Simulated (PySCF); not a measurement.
## Distorted geometries of Pb(CN)2

Pb(CN)2 (singlet). PySCF 2.14.0, RKS r2SCAN, Pb def2-SVP with ECP60, C def2-SVP, N def2-SVP; non-relativistic Hamiltonian with scalar-relativistic core potentials where named; density fitting; no spin-orbit coupling. Relaxed geometry:

```xyz
5

Pb    1.2598   -0.7847    0.0000
C    -0.0967    0.0603    1.6382
N    -0.6986    0.4351    2.5683
C    -0.0967    0.0603   -1.6382
N    -0.6986    0.4351   -2.5683
```

Question: Order these distorted geometries by energy above the relaxed one, lowest first.
A.
```xyz
5

Pb    1.2097   -0.7684   -0.0005
C    -0.0857    0.0481    1.6392
N    -0.6941    0.3800    2.5894
C    -0.1091    0.0766   -1.6317
N    -0.6517    0.4698   -2.5964
```
B.
```xyz
5

Pb    1.2511   -0.8055    0.1102
C    -0.2038    0.0987    1.6859
N    -0.7086    0.4255    2.5022
C    -0.0296    0.1421   -1.6509
N    -0.6400    0.3453   -2.6474
```
C.
```xyz
5

Pb    1.3250   -0.7623   -0.0073
C    -0.0529    0.1013    1.6075
N    -0.7881    0.4005    2.5816
C    -0.1046   -0.0082   -1.6143
N    -0.7102    0.4749   -2.5675
```

Answer: A (0.02 eV), C (0.55 eV), B (2.09 eV).

Question: Which forces (eV/Å) act in the one that lies 2.09 eV up?

Answer: 
```
Pb   -0.80   0.58  -0.29
C    15.71 -10.14 -24.87
N   -15.36   9.94  24.64
C    -0.47  -0.15  -1.01
N     0.92  -0.22   1.53
```
Forces carry noise of the integration grid, about 0.01 to 0.03 eV/Å.

No frequency check is given that shows the relaxed geometry to be a minimum.

Cost: 4 timed runs behind this (inputs of 5 atoms) took 2.2 to 51 s of wall time each, on 2 threads of Arm Neoverse V2. The hosts were shared with other jobs.
